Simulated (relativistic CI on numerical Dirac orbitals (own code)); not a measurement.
## Line list: Electric-dipole lines, Rg X

Computed by Dirac-Coulomb-Breit CI, separate exchange-only KLI orbitals for each configuration, model QED (radiative potential, 1s self-energy scaled to tabulated hydrogen-like ionisation energies up to Z = 110 and extrapolated), unscaled Slater integrals (own radial code, finite nucleus).

CI space (outside the closed core [Xe] 4f14 5d10): 5f14 6s2 6p6 6d2, 5f14 6s2 6p6 6d 7s, 5f14 6s2 6p6 7s2, 5f14 6s2 6p6 6d 6f, 5f14 6s2 6p6 6d 7p, 5f14 6s2 6p6 7s 7p, 5f14 6s2 6p5 6d3, 5f14 6s2 6p6 6f2, 5f14 6s2 6p6 6f 7s, 5f14 6s2 6p6 6d 6g, 5f14 6s2 6p6 7p2, 5f14 6s2 6p6 6d 7d, 5f14 6s2 6p6 5g 7s, 5f14 6s2 6p6 6d 8s, 5f14 6s2 6p6 5g2, 5f14 6s2 6p6 6f 7p, 5f14 6s2 6p5 6d2 6f, 5f14 6s2 6p6 6d 5g, 5f14 6s2 6p6 6d 8p, 5f13 6s2 6p6 6d3, 5f14 6s2 6p6 6g 7s, 5f14 6s2 6p6 5g 7p, 5f14 6s2 6p6 6g2, 5f14 6s2 6p6 6d 7f, 5f14 6s2 6p5 6d2 7s, 5f14 6s 6p6 6d3, 5f13 6s2 6p6 6d2 5g, 5f14 6s2 6p6 6d 9s, 5f13 6s2 6p6 6d2 7s, 5f14 6s2 6p6 5g 6f. Double excitations out of closed p, d and f shells are left out; levels of such configurations are missing from the list, as are those of other unlisted configurations, and high levels can miss mixing partners. These lack a partner that the ground configuration has and come out too high: 5f14 6s2 6p5 6d2 6f, 5f14 6s2 6p5 6d2 7s, 5f13 6s2 6p6 6d2 5g, 5f13 6s2 6p6 6d2 7s.

| λ vac (Å) | Lower | Upper | A (s⁻¹) | E lower (cm⁻¹) | E upper (cm⁻¹) |
| --- | --- | --- | --- | --- | --- |
| 157.23 | 5f14 6s2 6p6 6d2 3F_3 [3] | 5f13 6s2 6p6 6d3 3G°_4 [376] | 1.13e+11 | 31367 | 667369 |
| 158.59 | 5f14 6s2 6p6 6d2 1G_4 [5] | 5f14 6s2 6p6 6d 7f 3H°_5 [395] | 1.18e+11 | 43925 | 674475 |
| 160.65 | 5f14 6s2 6p6 6d2 1G_4 [5] | 5f13 6s2 6p6 6d3 3F°_4 [373] | 1.25e+11 | 43925 | 666378 |
| 161.73 | 5f14 6s2 6p6 6d2 3F_2 [1] | 5f13 6s2 6p6 6d3 3G°_3 [246] | 1.53e+11 | 0 | 618328 |
| 162.50 | 5f14 6s2 6p6 6d2 3F_2 [1] | 5f13 6s2 6p6 6d3 3F°_2 [242] | 1.24e+11 | 0 | 615371 |
| 185.11 | 5f14 6s2 6p6 6d2 3F_2 [1] | 5f14 6s2 6p5 6d2 7s 3G°_3 [140] | 1.16e+11 | 0 | 540209 |
| 185.35 | 5f14 6s2 6p6 6d2 3F_3 [3] | 5f14 6s2 6p5 6d2 7s 3G°_4 [170] | 9.35e+10 | 31367 | 570873 |
| 185.48 | 5f14 6s2 6p6 6d2 3F_4 [7] | 5f14 6s2 6p5 6d2 7s 3G°_5 [234] | 9.01e+10 | 71754 | 610908 |
| 201.20 | 5f14 6s2 6p6 6d 7s 3D_1 [10] | 5f14 6s2 6p5 6d2 7s 3F°_2 [315] | 2.22e+11 | 143429 | 640444 |
| 202.39 | 5f14 6s2 6p6 6d2 3F_3 [3] | 5f14 6s2 6p5 6d3 3F°_3 [123] | 7.68e+10 | 31367 | 525456 |
| 204.90 | 5f14 6s2 6p6 6d2 3P_2 [4] | 5f14 6s2 6p5 6d3 3D°_2 [128] | 1.31e+11 | 41472 | 529520 |
| 205.02 | 5f14 6s2 6p6 6d2 3F_2 [1] | 5f14 6s2 6p5 6d3 3G°_3 [93] | 1.95e+11 | 0 | 487753 |
| 206.90 | 5f14 6s2 6p6 6d2 3F_2 [1] | 5f14 6s2 6p5 6d3 1D°_2 [91] | 9.89e+10 | 0 | 483334 |
| 208.50 | 5f14 6s2 6p6 6d2 3F_4 [7] | 5f14 6s2 6p5 6d3 1G°_4 [153] | 1.21e+11 | 71754 | 551381 |
| 209.38 | 5f14 6s2 6p6 6d2 1G_4 [5] | 5f14 6s2 6p5 6d3 3F°_4 [121] | 1.23e+11 | 43925 | 521522 |
| 211.03 | 5f14 6s2 6p6 6d2 1G_4 [5] | 5f14 6s2 6p5 6d3 1H°_5 [118] | 1.54e+11 | 43925 | 517781 |
| 213.32 | 5f14 6s2 6p6 6d2 3F_3 [3] | 5f14 6s2 6p5 6d3 3F°_4 [103] | 9.05e+10 | 31367 | 500138 |
| 214.06 | 5f14 6s2 6p6 6d 7s 3D_3 [12] | 5f14 6s2 6p5 6d2 7s 3F°_4 [324] | 9.44e+10 | 178132 | 645295 |
| 226.81 | 5f14 6s2 6p6 6d2 3F_4 [7] | 5f14 6s2 6p5 6d3 3G°_5 [114] | 1.02e+11 | 71754 | 512651 |
| 233.34 | 5f14 6s2 6p6 6d 7p 3F°_2 [14] | 5f14 6s2 6p6 6f 7p 3G_3 [391] | 1.10e+11 | 244888 | 673452 |

Terms are leading LS components. Brackets give the number of a level in order of energy, since labels repeat. The list gives strong lines, with weight on those to low levels, without lines whose two gauges differ by over a factor of 2.5, among the lowest 400 of 2444 levels, so that lines to higher ones, which can be the strongest, are missing. Levels whose partners in the same complex of configurations lie outside the list can be far off, and so can their lines. Rates are taken at the computed energies, electric ones in the length gauge.

At this charge energies of transitions that change n are usually good to better than 1 %, and those within a shell (Δn = 0) to a few per cent. Terms inside the open d or f shell come out 10 to 20 % too wide with unscaled integrals. Levels and lines within the n = 5 or 6 shells can be off by up to 10 % or somewhat more, and those that change n by about 2 %, since core polarisation is missing.

LS names give the leading component of a level, which can be under half, so a name can repeat, a term be missing and a line seem to break the LS rules.

The run behind this took 8.8 s of wall time on one thread of AMD EPYC 7R43 (Zen 3). The host was shared with other jobs.
